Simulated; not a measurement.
`C#C[SiH2][GeH3]` + CH₃SH → `CS[SiH2][GeH3]` + `C#C` at 500 K and 1 bar (ligand exchange at the Si–C bond).

Isolated molecules relaxed with PBE0-D4/def2-TZVP; ΔE leaves out vibrations. CBS: MP2 limit from def2 TZ/QZ plus the TZ coupled-cluster correction, frozen cores. This one scheme is used for every species. For Ge outer-core shells are correlated without core-valence functions, which leaves a few kJ/mol of doubt a bond. Scalar relativity is left out up to krypton. One conformer a species, not always the lowest.

```csv
species,CCSD(T)/CBS energy (Eh),H − E (kJ/mol),S (J/(mol·K))
`C#C[SiH2][GeH3]`,-2444.83967,204.1,421.1
CH₃SH,-438.22835,145.1,283.7
`CS[SiH2][GeH3]`,-2805.84917,263.6,463.4
`C#C`,-77.22717,90.7,225.3
```

H − E and S are ideal-gas, rigid-rotor, harmonic terms from PBE0-D4/def2-TZVP, for one conformer and one mirror image of each species. 1 Eh = 2625.50 kJ/mol, R = 8.31446 J/(mol·K).

**Question.** By hand: ΔE, ΔH, ΔS and ΔG.

**Answer.** ΔE = (-2805.84917) + (-77.22717) − (-2444.83967) − (-438.22835) = -0.00832 Eh = -21.8 kJ/mol. Δ(H − E) = 263.6 + 90.7 − 204.1 − 145.1 = 5.1, so ΔH = -16.7 kJ/mol. ΔS = 463.4 + 225.3 − 421.1 − 283.7 = -16.1 J/(mol·K). ΔG = -16.7 − 500 × (-16.1)/1000 = -8.6 kJ/mol.

**Question.** By hand: the equilibrium constant, and the temperature at which ΔG would vanish if ΔH and ΔS stayed fixed.

**Answer.** log₁₀ K = −ΔG/(RT ln 10) = 0.9. ΔG = 0 at ΔH/ΔS = 1037 K, though so small a ΔS makes that figure unsure.

TΔS isn't small against ΔH here. A doubt of 5 kJ/mol in ΔE shifts log₁₀ K by 0.5 here. Other conformers and mirror images would add mixing entropy, several J/(mol·K) or more a flexible species. Modes under 60 cm⁻¹, often nearly free rotors, make the harmonic entropy too high. These are equilibria of isolated gas molecules and say nothing of rates. Largest T1 diagnostic: 0.013 (customary marks: 0.02 for closed shells, 0.045 for open ones).

Wall-clock times of runs on species here (4 to 12 atoms): PBE0-D4/def2-TZVP relaxation (4 runs), 2.4 to 28 s each; PBE0-D4/def2-TZVP vibrational analysis (4 runs), 6 s to 2 min each. They ran on 2 to 4 threads of Arm Neoverse N1 or Intel Xeon 6975P-C (where recorded). Some hosts were shared, and the program was a development build.
